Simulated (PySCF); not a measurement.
NICS in isomers of C7H12N2.

NICS = −σ at a ghost point: NICS(0) at the centroid of the ring atoms, NICS(1) 1 Å to either side along the normal of their mean plane, zz for the tensor component along that normal. Level: GIAO PBE0/pcSseg-1 (PySCF, non-relativistic, gas phase) on the GFN2-xTB geometries, one conformer each. Atom numbers follow the mapped SMILES.

Question: Order these rings by mean NICS(1)zz, lowest (most negative) first (ppm).
A. ring N3–C4–C5–C6–N9 in `[CH2:1]=[CH:2][N:3]1[CH2:4][CH2:5][C:6]([CH2:7][CH3:8])=[N:9]1`
B. ring N4–C5–C6–C8–N9 in `[CH2:1]=[CH:2][CH2:3][N:4]1[CH2:5][C@@H:6]([CH3:7])[CH:8]=[N:9]1`
C. ring N4–C5–C6–C8–N9 in `[CH3:1][CH2:2][CH2:3][n:4]1[cH:5][c:6]([CH3:7])[cH:8][n:9]1`
D. ring C3–C4–C5–N7–N8 in `[CH3:1][CH2:2][c:3]1[cH:4][c:5]([CH3:6])[n:7][n:8]1[CH3:9]`

Answer: C (-29.6), D (-27.7), B (-3.2), A (-2.0).

```csv
SMILES,ring,NICS(0),NICS(1),NICS(1)zz,HOMA,rms pucker (Å),ring atoms with four or more neighbours
CCCn1cc(C)cn1,5-membered ring with 2 N; formal bonds all aromatic,-12.7,-11.5,-29.6,0.96,0.00,0
CCc1cc(C)nn1C,5-membered ring with 2 N; formal bonds all aromatic,-12.2,-11.3,-27.7,0.96,0.00,0
C=CCN1C[C@@H](C)C=N1,"5-membered ring with 2 N; formal bonds 1 double, 4 single",-3.2,-3.0,-3.2,–,0.04,2
C=CN1CCC(CC)=N1,"5-membered ring with 2 N; formal bonds 1 double, 4 single",-2.5,-2.7,-2.0,–,0.01,2
```

NICS(0) gives the same order. The isotropic NICS(1) gives the same order. HOMA uses Krygowski's 1993 parameters; it is left out where a ring has a four-coordinate atom, a triple bond, no multiple bond or a kind of bond without parameters. NICS(1) and NICS(1)zz are means over the two faces.

Time and hardware: 4 timed runs behind this (PBE0/pcSseg-1 NMR shielding; inputs of 21 atoms) took 37 s to 1.8 min of wall time each, on one thread of Arm Neoverse V1 (where recorded). Some machines were shared with other jobs.
